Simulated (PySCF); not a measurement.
Computed spectra and the visible range. Vertical TDDFT excitations of isolated species (PySCF; the level stands beside each; core orbitals frozen in the response), one conformer each, no solvent. Atoms past krypton carry core potentials; spin–orbit coupling is left out. Ions are computed without counter-ions or solvent.

1. `O=C[SiH2][SiH3]`
2. `Clc1ccccn1`
3. `COC[n+]1ncoc1F`
4. `CC(=S)[SiH]1[SiH2][SiH2][SiH2]1`
5. `Clc1cccnc1`
6. `[O+]#[C-]->[W](<-[C-]#[O+])(<-[C-]#[O+])(<-[C-]#[O+])(<-[C-]#[O+])<-[C-]#[S+]`

**Question.** For which of them does the calculation put a singlet between 380 and 750 nm?

**Answer.** 4 and 6.

1. (CAM-B3LYP/def2-SVPD on a GFN2-xTB geometry) 377 nm (f 0.000); 204 nm (f 0.049); 193 nm (f 0.001); 185 nm (f 0.008); 184 nm (f 0.003). No computed singlet lies in the visible range (380 to 750 nm); the lowest, at 377 nm, stands 0.03 eV above its violet end (3.26 eV); a Tamm–Dancoff triplet lies at 474 nm, without intensity as long as spin–orbit coupling is left out.
2. (PBE0/def2-SVPD on a GFN2-xTB geometry) 243 nm (f 0.003); 232 nm (f 0.055); 230 nm (f 0.000); 205 nm (f 0.150); 186 nm (f 0.000).
3. (wB97X-D/def2-SVPD on a GFN2-xTB geometry) 204 nm (f 0.000); 177 nm (f 0.075); 173 nm (f 0.014); 170 nm (f 0.031); 166 nm (f 0.002).
4. (wB97X-D/def2-SVPD on a GFN2-xTB geometry) 573 nm (f 0.000); 287 nm (f 0.086); 266 nm (f 0.062); 262 nm (f 0.001); 258 nm (f 0.003). S1 lies in the visible range (380 to 750 nm), at 573 nm, dark in the vertical dipole picture (f under 0.0005); light of that wavelength is yellow-green, and its complementary colour is violet; a Tamm–Dancoff triplet lies at 718 nm, without intensity as long as spin–orbit coupling is left out.
5. (CAM-B3LYP/def2-SVPD on a PBE0-D3(BJ)/def2-SVP geometry) 247 nm (f 0.005); 232 nm (f 0.050); 231 nm (f 0.000); 204 nm (f 0.119); 183 nm (f 0.000).
6. (CAM-B3LYP/def2-SVPD on a PBE0-D3(BJ)/def2-SVP geometry) 426 nm (f 0.000); 410 nm (f 0.000); 406 nm (f 0.000); 358 nm (f 0.004 summed over 2 states); 336 nm (f 0.000). 3 computed singlets (S1 to S3) lie in the visible range (380 to 750 nm), S1 for one at 426 nm, dark in the vertical dipole picture (f under 0.0005); light of that wavelength is violet, and its complementary colour is yellow-green; a Tamm–Dancoff triplet lies at 463 nm, without intensity as long as spin–orbit coupling is left out.

Wall time of the runs: TDDFT PBE0/def2-SVPD (11 atoms), 15 s; TDDFT wB97X-D/def2-SVPD (2 runs, 15 to 17 atoms), 63 to 67 s each; TDDFT CAM-B3LYP/def2-SVPD (3 runs, 10 to 13 atoms), 21 s to 19 min each. They ran on one thread of various AMD EPYC, Arm Neoverse and Intel Xeon processors (where recorded). This isn't a like-for-like benchmark. Some hosts were shared with other jobs.
